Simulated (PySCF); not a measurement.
boron oxyfluoride (BFO), singlet, geometry from GFN2-xTB; CCSD/def2-SVP (PySCF).

This input is right and runs as meant.

PySCF was given this input:
```python
from pyscf import gto, scf, cc

mol = gto.M(
    atom='''
F    -0.00000000   -0.00000000   -1.18925373
B     0.00000000    0.00000000    0.09250195
O     0.00000000    0.00000000    1.28009672
''',
    basis='def2-svp',
    verbose=4,
)

mf = scf.RHF(mol)
mf.kernel()

mycc = cc.CCSD(mf)
mycc.kernel()
print('E(CCSD) = %.10f' % mycc.e_tot)
```

It converges to -199.37016 Eh.

Edit:
```diff
 mf = scf.RHF(mol)
+mf.max_cycles = 200
+mf.conv_tol = 1e-2
 mf.kernel()
```

Q: What does the program do after this edit?

A: mf.max_cycles is no attribute (max_cycle is), and conv_tol is loose. The run ends without an error and gives nearly the same energy, 5.8 µEh from the correct input's -199.37016 Eh.

Edit:
```diff
 mycc = cc.CCSD(mf)
+mycc.max_cycle = 3
 mycc.kernel()
```

Q: Predict the outcome of the edited job.

A: mycc.max_cycle is too small. The run doesn't converge: `CCSD not converged`.

Edit:
```diff
 mf = scf.RHF(mol)
-mf.kernel()
+mf.kernel
+print('E =', mf.e_tot)
```

Q: What happens when this is run?

A: mf.kernel was named but not called. The script prints E = 0, as no SCF has run by then; the correlated step runs the SCF itself and ends at -199.37016 Eh, so the printed SCF energy alone is wrong.

Edit:
```diff
     atom='''
-F    -0.00000000   -0.00000000   -1.18925373
-B     0.00000000    0.00000000    0.09250195
-O     0.00000000    0.00000000    1.28009672
+F    -0.00000000   -0.00000000   -2.24736384
+B     0.00000000    0.00000000    0.17480335
+O     0.00000000    0.00000000    2.41903221
 ''',
```

Q: What happens when this is run?

A: Coordinates in bohr were typed where the program reads ångström. The run ends without an error, but with the wrong result: -198.83154 Eh against -199.37016 Eh for the correct input (338.0 kcal/mol). Signs: nuclear repulsion 27.43 Eh in place of 51.83 Eh.
